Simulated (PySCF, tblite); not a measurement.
Complex of arsenic trifluoride and water

A gas-phase complex of arsenic trifluoride and water; neutral, singlet. The structure comes from a short search (6 tight-binding starts) and was relaxed by PBE0-D3(BJ)/def2-SVPD; another way of binding may lie lower. Frequencies by PBE0-D3(BJ)/def2-SVPD show no clear imaginary mode.

```csv
part,name,SMILES,atoms,charge,multiplicity
1,arsenic trifluoride,F[As](F)F,1–4,0,1
2,water,O,5–7,0,1
```

Coordinates in Å:
```
F1      1.379    0.535    0.489
As2     0.090    0.197   -0.648
F3     -1.148    0.215    0.591
F4      0.254   -1.546   -0.599
O5      2.267   -0.272   -2.022
H6      2.255   -1.236   -2.037
H7      2.940   -0.040   -1.372
```

Contacts between parts, classed by geometry: F3–As2···O5 2.617 Å (pnictogen bond, 164°).

Interaction energies are complex less parts, with the parts frozen as they stand in it; counterpoise-corrected, in kcal/mol (PySCF).

(1) How strongly do the parts interact, level by level?

(2) What holds them together? Decompose the wB97M-D3(BJ)/def2-TZVPD energy: frozen parts, their antisymmetrised product, then relaxation.

The parts were also relaxed and run alone, at the levels used for the complex: shieldings by PBE0/pcSseg-2.

Values alone: F3–As2 bond (Å): 1.737; shielding of As2 (ppm): 1022.5; shielding of O5 (ppm): 328.9; shielding of F3 (ppm): 200.3.

(3) What does binding change?

(4) What are the binding energy from relaxed parts (wB97M-D3(BJ)/def2-TZVPD), and ΔH and ΔG of association at 298.15 K and 1 atm?

Answers

(1) 
```csv
level,interaction,superposition error removed
wB97M-D3(BJ)/def2-TZVPD,-7.29,-0.22
PBE0-D3(BJ)/def2-TZVPD,-7.59,-0.21
```

(2) electrostatic -20.6, Pauli repulsion +22.2, orbital relaxation -7.7, dispersion correction -1.4 kcal/mol, which sum to the value before the counterpoise correction; the Pauli term holds the exchange-correlation of the frozen density too. Of the attraction, 69 % is electrostatic, 26 % is orbital relaxation, 5 % is dispersion correction.

(3) 
```csv
property,alone,in the complex,change
F3–As2 bond (Å),1.737,1.752,+0.015
shielding of As2 (ppm),1022.5,1072.9,+50.4
shielding of O5 (ppm),328.9,279.4,-49.4
shielding of F3 (ppm),200.3,197.1,-3.2
```

(4) -6.28 kcal/mol, -4.47 with zero-point energy; ΔH -4.8 and ΔG +3.5 kcal/mol, from harmonic vibrations by PBE0-D3(BJ)/def2-SVPD with low modes damped.

Shieldings and excitations lack spin-orbit coupling, which matters at and next to atoms heavier than Zn.

The 4 runs behind this took 9.3 min in all, one thread each of Arm Neoverse V2 on a shared host, launched as `OMP_NUM_THREADS=1 python cluster_run.py task.json out`.
